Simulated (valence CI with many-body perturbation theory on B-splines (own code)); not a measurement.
## Energy levels of Fm⁵⁰⁺

Level of theory: valence CI with perturbative core correlation (CI+MBPT): four valence electrons over a frozen Dirac-Fock core [Kr] 4d10, radial functions for each j: 7 s, 7 p, 7 d, 7 f, 4 g, 2 h, with the one-electron correlation potential Σ1 (screened to all orders), the two-electron term Σ2, the three-electron term Σ3, Breit, model QED; selected single and double excitations, second order for the rest, scaled by the run's own slope (own B-spline code, finite nucleus).

No measured spectrum was set against this ion. As an estimate, large intervals hold to a few tenths of a per cent, small ones and those within an open d or f shell to about a per cent. The list stops below the first excitations out of the core.

Levels 1 to 45 of 107, with energies above the lowest level, (4f5/2^4) J=4. "Leading %" is the weight of the configuration and term that name the level; weights of strongly mixed levels are sums over their largest components and can fall short. In the jj column 3d3/2^4 stands for four electrons in 3d with j = 3/2. Lifetimes count E1, E2, E3, M1 and M2 decay at the calculated energies, and are blank where another channel may lead or the interval is too uncertain; long ones can be off by a factor of two.

```tsv
No.	Configuration	Term	J	E (cm⁻¹)	Leading %	g	Lifetime	Leading jj
1	4f⁴	⁵I	4	0	40	0.771		4f5/2^4 (95 %)
2	4f⁴	³F	2	50554	38	0.855	26.8 s	4f5/2^4 (98 %)
3	4f⁴	⁵I	5	154240	69	0.940	7.47 μs	4f5/2^3 4f7/2 (96 %)
4	4f⁴	³P	0	158080	59		136 ms	4f5/2^4 (97 %)
5	4f⁴	⁵I	4	184190	35	0.949	9.12 μs	4f5/2^3 4f7/2 (94 %)
6	4f⁴	⁵F	1	195580	60	0.257	16.3 μs	4f5/2^3 4f7/2 (98 %)
7	4f⁴	³K	6	198650	42	0.966	528 μs	4f5/2^3 4f7/2 (92 %)
8	4f⁴	³L	7	207260	37	0.983	105 ms	4f5/2^3 4f7/2 (96 %)
9	4f⁴	³G	3	209620	45	0.953	22.1 μs	4f5/2^3 4f7/2 (99 %)
10	4f⁴	³M	8	212880	33	0.995	689 ms	4f5/2^3 4f7/2 (98 %)
11	4f⁴	⁵G	2	213030	40	0.773	17.2 μs	4f5/2^3 4f7/2 (98 %)
12	4f⁴	⁵G	3	219510	38	1.061	7.23 μs	4f5/2^3 4f7/2 (99 %)
13	4f⁴	³P	2	230860	30	1.307	45.1 μs	4f5/2^3 4f7/2 (95 %)
14	4f⁴	³G	5	250400	24	1.050	71.3 μs	4f5/2^3 4f7/2 (95 %)
15	4f⁴	³F	4	280290	28	1.115	102 μs	4f5/2^3 4f7/2 (93 %)
16	4f⁴	⁵D	1	302870	61	1.492	11.5 μs	4f5/2^3 4f7/2 (98 %)
17	4f⁴	⁵G	4	321630	23	1.091	43.9 μs	4f5/2^3 4f7/2 (82 %)
18	4f⁴	³H	6	327530	30	1.051	52.9 μs	4f5/2^3 4f7/2 (86 %)
19	4f⁴	⁵I	6	338340	52	1.008	4.18 μs	4f5/2^2 4f7/2^2 (88 %)
20	4f⁴	³G	5	347480	26	1.122	62.0 μs	4f5/2^3 4f7/2 (76 %)
21	4f⁴	⁵D	2	350520	38	1.268	44.3 μs	4f5/2^3 4f7/2 (77 %)
22	4f⁴	⁵D	3	351160	25	1.151	81.3 μs	4f5/2^3 4f7/2 (82 %)
23	4f⁴	⁵I	7	361510	49	1.045	7.49 μs	4f5/2^2 4f7/2^2 (92 %)
24	4f⁴	³M	8	373180	39	1.059	8.49 μs	4f5/2^2 4f7/2^2 (94 %)
25	4f⁴	³H	4	379800	27	0.996	3.75 μs	4f5/2^2 4f7/2^2 (96 %)
26	4f⁴	³G	5	383930	18	1.068	5.17 μs	4f5/2^2 4f7/2^2 (92 %)
27	4f⁴	⁵F	2	387900	57	0.975	4.71 μs	4f5/2^2 4f7/2^2 (97 %)
28	4f⁴	³G	3	390980	44	0.956	5.19 μs	4f5/2^2 4f7/2^2 (98 %)
29	4f⁴	³P	1	400590	62	1.009	7.08 μs	4f5/2^2 4f7/2^2 (98 %)
30	4f⁴	⁵S	2	404630	39	1.301	5.90 μs	4f5/2^2 4f7/2^2 (90 %)
31	4f⁴	³M	9	406510	72	1.031	11.1 μs	4f5/2^2 4f7/2^2 (100 %)
32	4f⁴	³L	8	410390	61	1.008	21.8 μs	4f5/2^2 4f7/2^2 (98 %)
33	4f⁴	³F	4	413940	44	1.195	8.24 μs	4f5/2^2 4f7/2^2 (96 %)
34	4f⁴	³P	0	419660	90		20.1 μs	4f5/2^2 4f7/2^2 (98 %)
35	4f⁴	³H	5	421460	40	1.037	10.5 μs	4f5/2^2 4f7/2^2 (92 %)
36	4f⁴	³I	6	423690	50	1.031	13.0 μs	4f5/2^2 4f7/2^2 (97 %)
37	4f⁴	³F	2	423870	39	0.727	4.92 μs	4f5/2^2 4f7/2^2 (97 %)
38	4f⁴	³I	7	434470	39	1.039		4f5/2^2 4f7/2^2 (96 %)
39	4f⁴	³D	3	434640	38	1.129	11.8 μs	4f5/2^2 4f7/2^2 (90 %)
40	4f⁴	⁵G	4	434780	26	1.049	5.24 μs	4f5/2^2 4f7/2^2 (82 %)
41	4f⁴	¹I	6	441440	33	1.059	14.5 μs	4f5/2^2 4f7/2^2 (90 %)
42	4f⁴	¹N	10	452170	53	1.039	1.27 ms	4f5/2^2 4f7/2^2 (96 %)
43	4f⁴	³H	4	461690	39	1.096	8.74 μs	4f5/2^2 4f7/2^2 (98 %)
44	4f⁴	³K	6	468030	39	1.075	10.6 μs	4f5/2^2 4f7/2^2 (93 %)
45	4f⁴	³I	5	469850	29	1.035		4f5/2^2 4f7/2^2 (84 %)
```

Where two levels of one J and parity lie close, their mixing, g and order are uncertain.

The ionisation energy to 4f³ ⁴I°9/2 of the next ion comes out as 2729.2 eV (NIST: 2680 ± 140 eV (theoretical)). All 107 levels together are meant to be complete up to 2272900 cm⁻¹.

Timing: the calculation behind this needed 2.3 min on one thread of Intel Xeon at 2.3 GHz. The host was shared with other jobs, which can slow a run.
